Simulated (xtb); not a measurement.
xtb input (GFN2-xTB):

```bash
xtb mol.xyz --gfn 2 --ohess tight --chrg 1 --uhf 1
```
mol.xyz:
```
2

In    -0.53220656    -0.43438127    -0.73339672
F      0.57707455     0.42726521     0.75282342
```

Output:

```
-----------------------------------------------------------
     |                   =====================                   |
     |                           x T B                           |
     |                   =====================                   |
     |                         S. Grimme                         |
     |          Mulliken Center for Theoretical Chemistry        |
     |                    University of Bonn                     |
      -----------------------------------------------------------

   xtb is free software: you can redistribute it and/or modify it under
   the terms of the GNU Lesser General Public License as published by
   the Free Software Foundation, either version 3 of the License, or
   (at your option) any later version.

   xtb is distributed in the hope that it will be useful,
   but WITHOUT ANY WARRANTY; without even the implied warranty of
   MERCHANTABILITY or FITNESS FOR A PARTICULAR PURPOSE.  See the
   GNU Lesser General Public License for more details.

   Cite this work as:
   * C. Bannwarth, E. Caldeweyher, S. Ehlert, A. Hansen, P. Pracht,
     J. Seibert, S. Spicher, S. Grimme, WIREs Comput. Mol. Sci., 2020, 11,
     e01493. DOI: 10.1002/wcms.1493

   for GFN2-xTB:
   * C. Bannwarth, S. Ehlert and S. Grimme., J. Chem. Theory Comput., 2019,
     15, 1652-1671. DOI: 10.1021/acs.jctc.8b01176
   for GFN1-xTB:
   * S. Grimme, C. Bannwarth, P. Shushkov, J. Chem. Theory Comput., 2017,
     13, 1989-2009. DOI: 10.1021/acs.jctc.7b00118
   for GFN0-xTB:
   * P. Pracht, E. Caldeweyher, S. Ehlert, S. Grimme, ChemRxiv, 2019, preprint.
     DOI: 10.26434/chemrxiv.8326202.v1
   for GFN-FF:
   * S. Spicher and S. Grimme, Angew. Chem. Int. Ed., 2020, 59, 15665-15673.
     DOI: 10.1002/anie.202004239

   for ALPB and GBSA implicit solvation:
   * S. Ehlert, M. Stahn, S. Spicher, S. Grimme, J. Chem. Theory Comput.,
     2021, 17, 4250-4261. DOI: 10.1021/acs.jctc.1c00471

   for ddCOSMO and CPCM-X implicit solvation:
   * M. Stahn, S. Ehlert, S. Grimme, J. Phys. Chem. A,
     2023, XX, XXXX-XXXX. DOI: 10.1021/acs.jpca.3c04382

   for DFT-D4:
   * E. Caldeweyher, C. Bannwarth and S. Grimme, J. Chem. Phys., 2017,
     147, 034112. DOI: 10.1063/1.4993215
   * E. Caldeweyher, S. Ehlert, A. Hansen, H. Neugebauer, S. Spicher,
     C. Bannwarth and S. Grimme, J. Chem. Phys., 2019, 150, 154122.
     DOI: 10.1063/1.5090222
   * E. Caldeweyher, J.-M. Mewes, S. Ehlert and S. Grimme, Phys. Chem. Chem. Phys.
     2020, 22, 8499-8512. DOI: 10.1039/D0CP00502A

   for sTDA-xTB:
   * S. Grimme and C. Bannwarth, J. Chem. Phys., 2016, 145, 054103.
     DOI: 10.1063/1.4959605

   in the mass-spec context:
   * V. Asgeirsson, C. Bauer and S. Grimme, Chem. Sci., 2017, 8, 4879.
[...]

 ---------------------------------------------------------------------------
     #   Z sym  total        # sym  WBO       # sym  WBO       # sym  WBO
 ---------------------------------------------------------------------------
     1  49 In   0.750 --     2 F    0.750
     2   9 F    0.750 --     1 In   0.750
 ---------------------------------------------------------------------------

Topologies differ in total number of bonds
Writing topology from bond orders to xtbtopo.mol

molecular dipole:
                 x           y           z       tot (Debye)
 q only:       -1.047      -0.853      -1.441
   full:       -1.228      -0.993      -1.683       5.866
molecular quadrupole (traceless):
                xx          xy          yy          xz          yz          zz
 q only:       -0.343       1.558      -1.008       2.641       2.137       1.352
  q+dip:       -0.444       2.067      -1.346       3.511       2.827       1.790
   full:       -0.332       1.412      -0.900       2.381       1.949       1.231
Molecule has the following symmetry elements: (Cinf) (sigma)
It seems to be the Cinfv point group

           -------------------------------------------------
          |                Geometry Summary                 |
           -------------------------------------------------

      molecular mass/u    :      133.8164898
   center of mass at/Å    :       -0.4218283      -0.3486395      -0.5855041
  moments of inertia/u·Å² :        0.4470874E-14   0.8529780E+02   0.8529780E+02
rotational constants/cm⁻¹ :        0.3770545E+16   0.1976327E+00   0.1976327E+00

           -------------------------------------------------
          |               Frequency Printout                |
           -------------------------------------------------
 vibrational frequencies (cm⁻¹)
eigval :        0.00     0.00     0.00     0.00     0.00   160.44
 reduced masses (amu)
   1:101.21   2:101.21   3:101.21   4: 32.60   5: 32.60   6: 32.60
 IR intensities (km·mol⁻¹)
   1:  7.29   2:  7.29   3:  7.29   4:  2.02   5:  2.02   6:  0.05
 Raman intensities (Ä⁴*amu⁻¹)
   1:  0.00   2:  0.00   3:  0.00   4:  0.00   5:  0.00   6:  0.00
 output can be read by thermo (or use thermo option).
 writing <g98.out> molden fake output.
 recommended (thermochemical) frequency scaling factor: 1.0
           -------------------------------------------------
          |             Thermodynamic Functions             |
           -------------------------------------------------

cin symmetry found (for desy threshold:  0.10E+00) used in thermo

          ...................................................
          :                      SETUP                      :
          :.................................................:
          :  # frequencies                           1      :
          :  # imaginary freq.                       0      :
          :  linear?                              true      :
          :  only rotor calc.                    false      :
          :  symmetry                              cin      :
          :  rotational number                       1      :
          :  scaling factor                  1.0000000      :
          :  rotor cutoff                   50.0000000 cm⁻¹ :
          :  imag. cutoff                  -20.0000000 cm⁻¹ :
          :.................................................:

    mode    ω/cm⁻¹     T·S(HO)/kcal·mol⁻¹    T·S(FR)/kcal·mol⁻¹   T·S(vib)
   ------------------------------------------------------------------------
       1    160.44    -0.75867 ( 99.07%)    -0.71061 (  0.93%)    -0.75822
   ------------------------------------------------------------------------

   temp. (K)  partition function   enthalpy   heat capacity  entropy
                                   cal/mol     cal/K/mol   cal/K/mol   J/K/mol
 298.15  VIB   1.86                  392.439      1.883      2.543
         ROT  0.105E+04              592.502      1.987     15.809
         INT  0.195E+04              984.940      3.870     18.352
         TR   0.150E+28             1481.254      4.968     40.568
         TOT                        2466.1944     8.8379    58.9200   246.5212

       T/K    H(0)-H(T)+PV         H(T)/Eh          T*S/Eh         G(T)/Eh
   ------------------------------------------------------------------------
    298.15    0.393013E-02    0.429564E-02    0.279948E-01   -0.236991E-01
   ------------------------------------------------------------------------

         :::::::::::::::::::::::::::::::::::::::::::::::::::::
         ::                  THERMODYNAMIC                  ::
         :::::::::::::::::::::::::::::::::::::::::::::::::::::
         :: total free energy          -5.500120188555 Eh   ::
         ::.................................................::
         :: total energy               -5.476421044704 Eh   ::
         :: zero point energy           0.000365511879 Eh   ::
         :: G(RRHO) w/o ZPVE           -0.024064655730 Eh   ::
         :: G(RRHO) contrib.           -0.023699143850 Eh   ::
         :::::::::::::::::::::::::::::::::::::::::::::::::::::

optimized geometry written to: xtbopt.xyz

           -------------------------------------------------
Note: The following floating-point exceptions are signalling: IEEE_DENORMAL
normal termination of xtb
          | TOTAL ENERGY               -5.476421044704 Eh   |
          | TOTAL ENTHALPY             -5.472125401885 Eh   |
          | TOTAL FREE ENERGY          -5.500120188555 Eh   |
          | GRADIENT NORM               0.000000336452 Eh/α |
          | HOMO-LUMO GAP               8.575806711305 eV   |
           -------------------------------------------------

------------------------------------------------------------------------
------------------------------------------------------------------------
 total:
 SCF:
 ANC optimizer:
 analytical hessian:
```
